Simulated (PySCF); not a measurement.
Intended: B, charge +1, singlet, SVWN5/cc-pVTZ (PySCF).

Here is a job for PySCF.
```python
from pyscf import gto, scf, dft

mol = gto.M(
    atom='''
B     0.00000000    0.00000000    0.00000000
''',
    basis='cc-pvtz',
    charge=1,
    verbose=3,
)

mf = dft.RKS(mol)
mf.xc = 'lda,vnw'
mf.kernel()
mf.analyze()
```

It wrote (shortened):

```
Traceback (most recent call last):
  File "input.py", line 14, in <module>
  File "<string>", line 2, in kernel
  File "site-packages/pyscf/scf/hf.py", line 2089, in scf
  File "site-packages/pyscf/dft/rks.py", line 556, in dump_flags
  File "site-packages/pyscf/dft/rks.py", line 371, in dump_flags
  File "site-packages/pyscf/dft/rks.py", line 403, in do_nlc
  File "site-packages/pyscf/dft/libxc.py", line 364, in is_nlc
  File "site-packages/pyscf/dft/libxc.py", line 1435, in _get_xc
  File "site-packages/pyscf/dft/libxc.py", line 1426, in _get_system_xc
  File "site-packages/pyscf/dft/libxc.py", line 1279, in __init__
  File "site-packages/pyscf/dft/libxc.py", line 681, in parse_xc
  File "site-packages/pyscf/dft/libxc.py", line 637, in parse_token
KeyError: "LibXCFunctional: name 'VNW' not found."
```

Problem. Why isn't this the intended calculation, and what should change?

Solution. The functional is misspelt as lda,vnw. The run stops with an error: `KeyError: "LibXCFunctional: name 'VNW' not found."`. Mend: type lda,vwn.
```diff
 mf = dft.RKS(mol)
-mf.xc = 'lda,vnw'
+mf.xc = 'lda,vwn'
 mf.kernel()
```
The mended run converges to -24.03666 Eh.
